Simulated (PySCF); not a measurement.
Property card for `c1cc2c(ccn2C)cc1` (1-methylindole)

Compound: 1-methylindole, C9H9N.
Atom-mapped SMILES: `[CH3:1][n:2]1[cH:3][cH:4][c:5]2[cH:6][cH:7][cH:8][cH:9][c:10]12` (hydrogens: H11, H12, H13 on C1; H14 on C3; H15 on C4; H16 on C6; H17 on C7; H18 on C8; H19 on C9)

Structural features include: benzene ring and pyrrole-type ring nitrogen.

From GFN2-xTB geometry:

| Property | Result |
| --- | --- |
| Rotational constants A, B, C of the GFN2-xTB geometry | 2.699, 1.320, 0.891 GHz |

PBE0/pcSseg-1 ground state and GIAO shieldings, non-relativistic (PySCF):

| Property | Result |
| --- | --- |
| Dipole moment | 2.55 D |
| HOMO energy | -5.85 eV |
| LUMO energy | -0.27 eV |
| HOMO–LUMO gap | 5.58 eV |
| Lowest Hirshfeld atomic charge | -0.10 e on C4 |
| Highest Hirshfeld atomic charge | +0.06 e on H13/H14 |
| 13C chemical shifts (computed TMS as zero) by class | 140.2 (C10), 134.7 (C5), 132.5 (C3), 126.3 (C6), 126.2 (C8), 124.8 (C7), 112.5 (C9), 106.5 (C4), 34.5 (C1) ppm |
| 1H chemical shifts (computed TMS as zero) by class | 7.99 (H16), 7.53 (H18), 7.46 (H17), 7.46 (H19), 6.92 (H14), 6.71 (H15), 3.90 (H11/H12/H13) ppm |
| Isotropic shieldings of nuclei other than C and H, by class | 118 (N2) ppm |
| Mayer bond orders between heavy atoms | C1–N2 0.95, N2–C3 1.15, C3–C4 1.57, C4–C5 1.29, C5–C6 1.31, C6–C7 1.50, C7–C8 1.38, C8–C9 1.49, C9–C10 1.35, C10–N2 0.96, C10–C5 1.21 |

Monoisotopic mass (most abundant isotopes): 131.0735 u.

With B = h/(8π²I), that is 505.379 GHz u Å² over I, the principal moments of inertia are 187.3, 382.8 and 566.9 u Å² (most abundant isotopes). The rotational constants make it an asymmetric top with κ = (2B − A − C)/(A − C) = -0.53, nearer the prolate limit (−1). The dipole equals about 8.5 × 10⁻³⁰ C·m (1 D = 3.33564 × 10⁻³⁰ C·m).

Geometry: GFN2-xTB; no solvent, vibrations or thermal averaging.

Time and hardware: the PBE0/pcSseg-1 NMR shielding run behind this (19 atoms in its input) took 34 s of wall time on one thread (processor not recorded).
